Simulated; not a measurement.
`[CH3][In]([F])[Br]` + HCl → `[CH3][In]([F])[Cl]` + HBr at 700 K and 1 bar (ligand exchange at the In–Br bond).

Gas-phase electronic energies from the program, PBE0-D4/def2-TZVP geometries. CBS: MP2 limit from def2 TZ/QZ plus the TZ coupled-cluster correction, frozen cores. This one scheme is used for every species. def2 core potentials past Kr. For Br, In outer-core shells are correlated without core-valence functions, which leaves a few kJ/mol of doubt a bond. Scalar relativity is left out up to krypton.

```tsv
species	CCSD(T)/CBS energy (Eh)	H − E (kJ/mol)	S (J/(mol·K))
`[CH3][In]([F])[Br]`	-2902.87565	163.6	467.8
HCl	-460.38127	38.4	211.8
`[CH3][In]([F])[Cl]`	-789.33016	163.8	455.6
HBr	-2573.91920	36.5	223.7
```

H − E and S are ideal-gas, rigid-rotor, harmonic terms from PBE0-D4/def2-TZVP, for one conformer and one mirror image of each species. 1 Eh = 2625.50 kJ/mol, R = 8.31446 J/(mol·K).

Q: By hand: ΔE, ΔH, ΔS and ΔG.

A: ΔE = (-789.33016) + (-2573.91920) − (-2902.87565) − (-460.38127) = 0.00756 Eh = 19.8 kJ/mol. Δ(H − E) = 163.8 + 36.5 − 163.6 − 38.4 = -1.7, so ΔH = 18.1 kJ/mol. ΔS = 455.6 + 223.7 − 467.8 − 211.8 = -0.3 J/(mol·K). ΔG = 18.1 − 700 × (-0.3)/1000 = 18.3 kJ/mol.

Q: By hand: the equilibrium constant, and the temperature at which ΔG would vanish if ΔH and ΔS stayed fixed.

A: log₁₀ K = −ΔG/(RT ln 10) = -1.4. ΔH and −TΔS have one sign here, so there is no such temperature. One of them is within its doubt of zero, so this could turn.

The number of gas molecules stays the same, so ΔS is small and ΔH decides. A doubt of 5 kJ/mol in ΔE shifts log₁₀ K by 0.4 here. Other conformers and mirror images would add mixing entropy, several J/(mol·K) or more a flexible species. Modes under 60 cm⁻¹, often nearly free rotors, make the harmonic entropy too high. These are equilibria of isolated gas molecules and say nothing of rates. Largest T1 diagnostic: 0.014 (customary marks: 0.02 for closed shells, 0.045 for open ones).

Wall-clock times of runs on species here (2 to 7 atoms): PBE0-D4/def2-TZVP relaxation (4 runs), 0.65 to 21 s each; PBE0-D4/def2-TZVP vibrational analysis (4 runs), 1.5 to 81 s each. They ran on 2 to 4 threads of AMD EPYC 7R13 or AMD EPYC 9R45 (where recorded). Some hosts were shared, so the times are rough. The program was a development build.
